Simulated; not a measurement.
Values are calculated unless marked as measured or tabulated.
How relativity changes the ionisation of neutral lawrencium ([Rn] 5f14 7s2 7p1) to Lr+ ([Rn] 5f14 7s2). Spin-unpolarised spherical Kohn-Sham, PBE, point nucleus unless stated (finite: rms radius 5.9465 fm), a radial shooting solver on a logarithmic mesh with Libxc functionals. A level marked "c x" has the speed of light scaled by that factor and shares open shells by 2j + 1; other Dirac levels either fill j = l - 1/2 first or share by 2j + 1.

| level | E(Lr) (hartree) | E(Lr+) (hartree) | IE (eV) | HOMO | <r> HOMO (bohr) |
|---|---|---|---|---|---|
| non-rel. | -33562.9243 | -33562.7651 | 4.332 | 7p | 5.085 |
| scalar-rel. | -37549.2144 | -37549.0725 | 3.862 | 7p | 5.221 |
| scalar-rel., finite nucleus | -37491.9795 | -37491.8372 | 3.873 | 7p | 5.212 |
| Dirac, 2j+1 shares | -37785.4750 | -37785.3277 | 4.007 | 7p3/2 | 5.545 |
| Dirac, low j first | -37785.5006 | -37785.3277 | 4.704 | 7p1/2 | 4.492 |
| Dirac, 2j+1 shares, finite nucleus | -37726.4660 | -37726.3184 | 4.017 | 7p3/2 | 5.535 |
| Dirac, c x 2 | -34365.5413 | -34365.3846 | 4.262 | 7p3/2 | 5.148 |
| Dirac, c x 10 | -33592.9967 | -33592.8376 | 4.329 | 7p3/2 | 5.088 |

NIST Atomic Spectra Database: 4.96 eV (measured). The relativistic part of the total energy of Lr is -4164 hartree (Dirac, 2j+1 shares, finite nucleus), 12 % of the non-relativistic value. Spin polarisation and multiplet splitting of open shells are left out at every level.

Beside tabulated values, note that relativity, absent from the non-relativistic runs, is large for the heavy elements, and spin-unpolarised runs miss the spin-polarisation part of the exchange energy of open shells, and scalar-relativistic runs lack spin-orbit coupling.

Timing: 16 timed runs behind this needed 0.16 to 0.28 s of wall time each (median 0.23 s), on one thread (processor not recorded).
